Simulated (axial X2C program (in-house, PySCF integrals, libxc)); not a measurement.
# How the levels of EsNC⁺ (f11 s0 orbitals) move with the bond length

Computed with an in-house all-electron X2C program for linear molecules (integrals from PySCF): two-component X2C with atomic mean-field Coulomb and Gaunt terms, basis Es dyall-v3z, N dyall-v3z, C dyall-v3z (cores contracted in-house). Orbitals come from Hartree–Fock averaged over the configuration Es f11 s0; CI then distributes these electrons over the f, s shells of Es. The speed of light was multiplied by 2, so these are model numbers.

At Es–N–C held linear, bonds 2.296 and 1.170 Å (the second held):

```
   Ω  energy (cm⁻¹)     g∥  configuration
 1/2              0   1.24       100% f11
 3/2             59   3.69       100% f11
 5/2            146   6.08       100% f11
11/2            155  13.20       100% f11
 9/2            201  10.74       100% f11
 7/2            208   8.40       100% f11
13/2            214  15.72       100% f11
15/2            798  17.99       100% f11
 1/2           2857   1.15       100% f11
 3/2           2888   3.39       100% f11
 5/2           2930   5.54       100% f11
 7/2           2962   7.70       100% f11
 9/2           2991  10.01       100% f11
11/2           3052  12.40       100% f11
```

g∥ is the magnitude of 2⟨Lz + ge Sz⟩ for the +Ω component. The lowest 14 levels at most are listed.

At Es–N–C held linear, bonds 2.135 and 1.170 Å (the second held):

```csv
Ω,energy (cm⁻¹),g∥,configuration
1/2,0,1.26,100% f11
11/2,80,13.17,100% f11
3/2,87,3.74,100% f11
13/2,87,15.76,100% f11
5/2,212,6.10,100% f11
9/2,218,10.66,100% f11
7/2,282,8.36,100% f11
15/2,960,17.99,100% f11
1/2,2884,1.17,100% f11
3/2,2925,3.42,100% f11
9/2,2967,9.99,100% f11
5/2,2968,5.50,100% f11
7/2,2973,7.62,100% f11
11/2,2975,12.50,100% f11
```

The lowest level lies 1666 cm⁻¹ above the lowest at the first distance.

**Question.** How does the gap from the lowest to the fifth level change between the two distances?

**Answer.** From 201 to 212 cm⁻¹, a factor of 1.06.

There is no dynamic correlation: spin–orbit spacings and, for f shells, spacings inside one term are the most reliable numbers, splittings between terms come out too wide, and energies between configurations are not reliable, so the lowest level need not be the ground state of the molecule. At most 4 roots were kept for each Ω > 0 (twice that for Ω = 0) within 2.2 eV of the lowest, so higher up levels can be missing between those listed; levels with Ω > 0 are doubly degenerate and listed once, Ω = 0 levels singly. States that fill the shells left empty in the average are placed too high. The molecule was held linear; bending was not examined.

Timing: of two timed runs behind this (inputs of 3 atoms), the shorter took 7.4 s of wall time and the longer 7.9 s, on one thread of Intel Xeon Platinum 8259CL (Skylake/Cascade Lake). The hosts were shared, so the times are rough.
